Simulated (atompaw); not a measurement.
## Building the PAW (atompaw) potential for Sb (Z = 51) (LDA (PW92), scalar-relativistic).

The input file (atompaw 4.2.0.5):

```
Sb 51
LDA-PW scalarrelativistic loggrid 1500 logderivrange -3 5 201
5 5 4 0 0 0
5 0 1.5
5 1 3.5
0 0 0
c
c
c
c
v
c
c
c
v
c
c
1
2.20 2.00 1.90 1.25
y
2.8
n
y
3.05
n
custom rrkj gramschmidtortho besselshape
2 0 troulliermartins
1.60
2.20
2.20
2.20
PWSCFOUT
UPFDX 0.0125d0 UPFXMIN -7.d0 UPFZMESH 51.d0
END
```

Command:

```bash
atompaw < Sb.input > Sb.log
```

Resulting log (summary file):

```
[... start of the log left out ...]
   5  1      3.5000000E+00 -3.8824110E-01

 Total energy
   Total                    :   -12951.63570252343197
   Valence                  :     -335.98991147507530

 PAW parameters:
       lmax =            1
         rc =    2.2104918411463004
        irc =         1088
   rc_shape =    2.0085066673786489
    rc_vloc =    1.9062229661518404
    rc_core =    1.2547947966977753
   Vloc: Norm-conserving Troullier-Martins with l= 2;e=   0.0000E+00
   Projector type: RRKJ pseudization + Gram-Schmidt ortho.
   Bessel compensation charge shape zeroed at   2.0085E+00

 Number of basis functions     4
 No.   n  nodes  l      Energy         Cp coeff         Occ
  1    5    4    0   -0.9919059E+00  0.1000000E+01  0.1500000E+01
  2  999    5    0    0.2800000E+01  0.1690113E+02  0.0000000E+00
  3    5    3    1   -0.3882411E+00  0.1000000E+01  0.3500000E+01
  4  999    4    1    0.3050000E+01 -0.4660734E-01  0.0000000E+00

 Eigenvalues of overlap operator (in the basis of projectors):
    1       -4.86874926E+01
    2       -1.93430552E-03
    3        5.62157958E+00
    4        1.45893915E+01

The overlap operator has at least one negative eigenvalue!
It might be not positive definite...
Program is stopping.
This probably means that your projectors are too similar
or that your PAW basis is incomplete.
Advice: try to change your input parameters (f.i. : reference energies).
```

The run stopped because the overlap operator built from these waves and projectors is not positive definite.

The run took about 2.6 s on one core of a shared server CPU.
